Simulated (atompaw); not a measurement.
## Logarithmic derivatives: Zn (Z = 30), PAW (atompaw)

```
Element                 : Zn
Generator               : atompaw 4.2.0.5
Type                    : PAW
Functional              : PBE
Relativity              : scalar-relativistic
Frozen core             : [Ar]
Valence charge          : 12
Reference configuration : 3d10 4s1 4p1
Partial waves           : 4s (bound): rc 2.50 bohr; 4s channel at 4.5 Ry: rc 2.50 bohr; 4p (bound): rc 2.50 bohr; 4p channel at 1.9 Ry: rc 2.50 bohr; 3d (bound): rc 0.95 bohr; 3d channel at -0.45 Ry: rc 0.95 bohr
Local potential         : bessel scheme, radius 1.95 bohr
Core correction         : smooth core density matched at 1.55 bohr
Augmentation charge     : besselshape compensation charge, radius 2.30 bohr; PAW radius 2.50 bohr; waves and projectors: custom rrkj gramschmidtortho
```

The phase is arctan(r·u′/u) with u = r·R(r), unwrapped; energies in Ry, scanned from -3 to 5 Ry. A pole is an energy at which the radial function vanishes at the test radius. The pseudo phase is shifted by a multiple of π to meet the all-electron one at the reference energy, and phase errors are pseudo minus all-electron; the curves can meet again beyond the range given. Levels narrower than the energy grid can be missing from the lists of poles.

| channel | radius (bohr) | reference energy (Ry) | poles, all-electron | poles, pseudo | unbroken range about the reference energy with phases within 0.05 rad | phase error 1 Ry above the reference energy (rad) |
| --- | --- | --- | --- | --- | --- | --- |
| s | 2.51 | -0.54 | 0.97 | 0.94 | the whole range | -0.003 |
| p | 2.51 | -0.15 | 2.08 | 2.08 | below 4.7 | -0.000 |
| d | 2.51 | -0.91 | -0.83, 4.10 | -0.83, 4.16 | the whole range | +0.000 |

Phases in the s channel:

```
E (Ry)  all-electron  pseudo
 -3.00         1.287   1.284
 -2.52         1.243   1.240
 -2.04         1.172   1.169
 -1.56         1.036   1.032
 -1.08         0.678   0.674
 -0.60        -0.422  -0.422
 -0.12        -1.197  -1.198
  0.36        -1.437  -1.440
  0.84        -1.549  -1.553
  1.32        -1.620  -1.625
  1.80        -1.678  -1.684
  2.28        -1.735  -1.742
  2.76        -1.803  -1.810
  3.24        -1.899  -1.907
  3.72        -2.070  -2.078
  4.20        -2.470  -2.474
  4.68        -3.395  -3.397
```

Run time: the atompaw run behind this took 5.3 s of wall time on one thread (processor not recorded).
